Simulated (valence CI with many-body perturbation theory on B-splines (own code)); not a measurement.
**E1 transitions of Cn31+**

Computed by valence CI with perturbative core correlation (CI+MBPT): three valence electrons over a frozen Dirac-Fock core [Xe] 4f14 5d10, a basis of 8 s, 8 p, 9 d, 9 f, 6 g, 3 h, 2 i functions for each j, with the one-electron correlation potential Σ1 (screened to all orders), the two-electron term Σ2, the three-electron term Σ3, Breit, model QED; selected single and double excitations, second order for the rest (own B-spline code, finite nucleus).

The last digits are not significant, and no measured levels were compared; by estimate large intervals hold to a few tenths of a per cent, small ones and those within an open d or f shell to about a per cent. Core correlation moves these levels by up to 11000 cm⁻¹, and in measured spectra 5 to 20 % of such shifts remained as error; rates that hang on mixing are uncertain with them. The start configuration was taken from a lighter ion of the sequence.

Lines 1 to 50 of 188 in falling wavelength, among levels below 37.115 eV, chosen from the strongest by gf and those to the six lowest levels. Wavelengths and rates use the calculated energies. Electric multipoles are in the length gauge, E1 and E2 with the static RPA response of the core. Weak lines are less certain than strong ones. Lines between different terms over intervals too small for the method are left out, as are lines whose strength nearly cancels. Where a level lies close to another of its J and parity, the split of strength between their lines is uncertain. The highest levels of a list are the least certain.

Levels are named by their leading jj configuration (3d3/2^4 stands for four electrons in 3d with j = 3/2), which in mixed levels can hold well under half, so a name can repeat and another be missing. Letters in brackets count levels of one name in rising energy.

| λ vac (Å) | Upper | Lower | A (s⁻¹) | S (a.u.) |
| --- | --- | --- | --- | --- |
| 7506 | (5f5/2^2 6s) J=1/2 | (5f5/2 5f7/2^2) J=1/2 | 3.03e+02 | 1.27e-04 |
| 6384 | (5f7/2^3) J=11/2 | (5f5/2 5f7/2 6s) J=13/2 | 2.02e+02 | 3.11e-04 |
| 6260 | (5f5/2 5f7/2^2) J=7/2 [d] | (5f5/2 5f7/2 6s) J=9/2 [a] | 1.01e+02 | 9.77e-05 |
| 4572 | (5f5/2 5f7/2 6s) J=9/2 [a] | (5f5/2 5f7/2^2) J=11/2 [b] | 2.90e+02 | 1.37e-04 |
| 4363 | (5f7/2^3) J=9/2 | (5f5/2 5f7/2 6s) J=9/2 [b] | 2.67e+02 | 1.10e-04 |
| 4337 | (5f5/2 5f7/2^2) J=5/2 [c] | (5f5/2 5f7/2 6s) J=7/2 [b] | 3.89e+02 | 9.39e-05 |
| 3747 | (5f5/2 5f7/2 6s) J=5/2 [a] | (5f5/2 5f7/2^2) J=3/2 [b] | 4.79e+02 | 7.45e-05 |
| 3614 | (5f5/2 5f7/2 6s) J=11/2 [b] | (5f5/2 5f7/2^2) J=9/2 [c] | 3.77e+02 | 1.06e-04 |
| 3324 | (5f5/2 5f7/2 6s) J=5/2 [b] | (5f5/2 5f7/2^2) J=7/2 [c] | 8.49e+02 | 9.24e-05 |
| 3115 | (5f7/2^3) J=5/2 | (5f5/2 5f7/2 6s) J=3/2 [b] | 1.00e+03 | 8.96e-05 |
| 3057 | (5f5/2 5f7/2 6s) J=9/2 [b] | (5f5/2 5f7/2^2) J=11/2 [b] | 1.31e+03 | 1.85e-04 |
| 2878 | (5f7/2^2 6s) J=13/2 | (5f7/2^3) J=11/2 | 7.63e+02 | 1.26e-04 |
| 2804 | (5f5/2 5f7/2^2) J=3/2 [b] | (5f5/2^2 6s) J=5/2 | 3.67e+03 | 1.60e-04 |
| 2765 | (5f5/2 5f7/2^2) J=5/2 [c] | (5f5/2 5f7/2 6s) J=7/2 [a] | 7.14e+02 | 4.47e-05 |
| 2735 | (5f7/2^3) J=9/2 | (5f5/2 5f7/2 6s) J=11/2 [a] | 9.44e+02 | 9.53e-05 |
| 2731 | (5f5/2^2 6s) J=7/2 | (5f5/2^2 5f7/2) J=5/2 [a] | 2.04e+01 | 1.64e-06 |
| 2720 | (5f5/2 5f7/2^2) J=9/2 [b] | (5f5/2^2 6s) J=9/2 | 4.29e+02 | 4.27e-05 |
| 2606 | (5f5/2^2 6s) J=5/2 | (5f5/2^2 5f7/2) J=3/2 [b] | 1.60e+03 | 8.38e-05 |
| 2548 | (5f5/2 5f7/2 6s) J=9/2 [b] | (5f5/2 5f7/2^2) J=9/2 [b] | 1.25e+03 | 1.02e-04 |
| 2477 | (5f5/2 5f7/2^2) J=5/2 [b] | (5f5/2^2 6s) J=5/2 | 2.06e+03 | 9.27e-05 |
| 2335 | (5f5/2 5f7/2^2) J=3/2 [b] | (5f5/2^2 6s) J=3/2 | 1.70e+03 | 4.27e-05 |
| 2310 | (5f5/2 5f7/2^2) J=11/2 [b] | (5f5/2^2 6s) J=9/2 | 4.91e+02 | 3.58e-05 |
| 2266 | (5f7/2^3) J=5/2 | (5f5/2 5f7/2 6s) J=3/2 [a] | 1.58e+03 | 5.43e-05 |
| 2266 | (5f7/2^3) J=5/2 | (5f5/2 5f7/2 6s) J=5/2 [b] | 2.09e+03 | 7.20e-05 |
| 2259 | (5f5/2 5f7/2 6s) J=7/2 [b] | (5f5/2 5f7/2^2) J=9/2 [b] | 1.01e+03 | 4.60e-05 |
| 2188 | (5f5/2^2 6s) J=7/2 | (5f5/2^2 5f7/2) J=9/2 [a] | 5.53e+02 | 2.29e-05 |
| 2177 | (5f5/2 5f7/2 6s) J=5/2 [b] | (5f5/2 5f7/2^2) J=3/2 [b] | 2.22e+03 | 6.79e-05 |
| 2157 | (5f7/2^2 6s) J=11/2 | (5f7/2^3) J=11/2 | 4.31e+03 | 2.56e-04 |
| 2116 | (5f5/2^2 6s) J=5/2 | (5f5/2^2 5f7/2) J=7/2 [b] | 1.46e+03 | 4.09e-05 |
| 2104 | (5f5/2 5f7/2^2) J=5/2 [b] | (5f5/2^2 6s) J=3/2 | 1.77e+03 | 4.87e-05 |
| 2039 | (5f5/2 5f7/2 6s) J=9/2 [b] | (5f5/2 5f7/2^2) J=7/2 [b] | 2.38e+03 | 9.98e-05 |
| 1977 | (5f7/2^2 6s) J=7/2 | (5f5/2 5f7/2^2) J=5/2 [c] | 4.23e+03 | 1.29e-04 |
| 1926 | (5f5/2 5f7/2 6s) J=9/2 [b] | (5f5/2 5f7/2^2) J=11/2 [a] | 1.16e+03 | 4.11e-05 |
| 1878 | (5f5/2 5f7/2 6s) J=3/2 [b] | (5f5/2 5f7/2^2) J=5/2 [b] | 5.78e+03 | 7.56e-05 |
| 1867 | (5f5/2 5f7/2 6s) J=11/2 [b] | (5f5/2 5f7/2^2) J=13/2 [b] | 1.20e+04 | 4.62e-04 |
| 1865 | (5f5/2^2 6s) J=3/2 | (5f5/2^2 5f7/2) J=5/2 [a] | 5.05e+02 | 6.46e-06 |
| 1818 | (5f5/2 5f7/2 6s) J=9/2 [b] | (5f5/2 5f7/2^2) J=7/2 [a] | 2.10e+03 | 6.24e-05 |
| 1806 | (5f5/2^2 6s) J=9/2 | (5f5/2^2 5f7/2) J=9/2 [a] | 4.93e+02 | 1.43e-05 |
| 1795 | (5f7/2^2 6s) J=13/2 | (5f7/2^3) J=15/2 | 2.31e+03 | 9.23e-05 |
| 1794 | (5f7/2^2 6s) J=7/2 | (5f7/2^3) J=9/2 | 5.87e+03 | 1.34e-04 |
| 1790 | (5f5/2 5f7/2 6s) J=5/2 [a] | (5f5/2 5f7/2^2) J=7/2 [a] | 8.83e+03 | 1.50e-04 |
| 1755 | (5f5/2 5f7/2 6s) J=11/2 [b] | (5f5/2 5f7/2^2) J=11/2 [b] | 3.01e+03 | 9.64e-05 |
| 1750 | (5f5/2 5f7/2 6s) J=9/2 [b] | (5f5/2 5f7/2^2) J=9/2 [a] | 1.35e+03 | 3.57e-05 |
| 1708 | (5f7/2^3) J=7/2 | (5f5/2 5f7/2 6s) J=5/2 [b] | 3.27e+03 | 6.42e-05 |
| 1689 | (5f7/2^3) J=5/2 | (5f5/2 5f7/2 6s) J=7/2 [b] | 8.26e+03 | 1.18e-04 |
| 1666 | (5f5/2 5f7/2 6s) J=7/2 [b] | (5f5/2 5f7/2^2) J=7/2 [a] | 2.64e+03 | 4.82e-05 |
| 1645 | (5f5/2^2 6s) J=5/2 | (5f5/2^2 5f7/2) J=5/2 [a] | 8.05e+03 | 1.06e-04 |
| 1600 | (5f5/2 6s^2) J=5/2 | (5f5/2 5f7/2 6s) J=5/2 [b] | 7.91e+03 | 9.60e-05 |
| 1575 | (5f5/2 5f7/2 6s) J=11/2 [b] | (5f5/2 5f7/2^2) J=9/2 [b] | 1.64e+03 | 3.80e-05 |
| 1516 | (5f5/2 5f7/2 6s) J=3/2 [b] | (5f5/2 5f7/2^2) J=1/2 | 1.02e+04 | 6.99e-05 |

Cost: the calculation behind this took 2.4 min of wall time on one thread of Arm Neoverse V2. The host was shared with other jobs.
